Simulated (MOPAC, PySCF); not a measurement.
C$_{2}$H$_{6}$O$_{2}$, SMILES `OCCO`, neutral singlet in the gas phase. 

Cartesian coordinates (Å):
```xyz
10

O     -0.9114    -0.5580    -1.1311
C     -0.4249     0.5555    -0.4000
C      0.4787     0.1059     0.7248
O      1.5461    -0.6700     0.2429
H     -1.5544    -1.0208    -0.5867
H      0.1456     1.1519    -1.1155
H     -1.2447     1.1739    -0.0126
H     -0.1129    -0.4554     1.4676
H      0.9045     0.9744     1.2351
H      1.1734    -1.2573    -0.4244
```
Charge 0, spin multiplicity 1.

All levels are single points at this geometry (PBE0-D3(BJ)/def2-TZVP); Pople sets use spherical d functions. Orbital energies aren't observables, and empty levels follow the basis.

```csv
level,HOMO (eV),LUMO (eV),gap (eV),dipole (D),"vertical IE, Delta-SCF (eV)"
PBE-D3(BJ)/def2-TZVP in PySCF,-6.06,-0.13,5.93,2.21,–
PBE0-D3(BJ)/def2-TZVP in PySCF,-7.72,0.76,8.48,2.32,–
B3LYP/6-311+G** in PySCF,-7.59,-0.29,7.30,2.53,–
BP86/6-31G* in PySCF,-5.67,1.05,6.73,2.23,–
M06-2X/6-31G* in PySCF,-9.02,2.94,11.96,2.39,–
PBE/6-31G* in PySCF,-5.54,1.03,6.57,2.21,–
HF/3-21G in PySCF,-11.44,6.62,18.06,2.86,–
HF/STO-3G in PySCF,-9.24,14.72,23.96,2.04,–
PM3 in MOPAC,-11.06,2.96,14.01,2.11,–
```
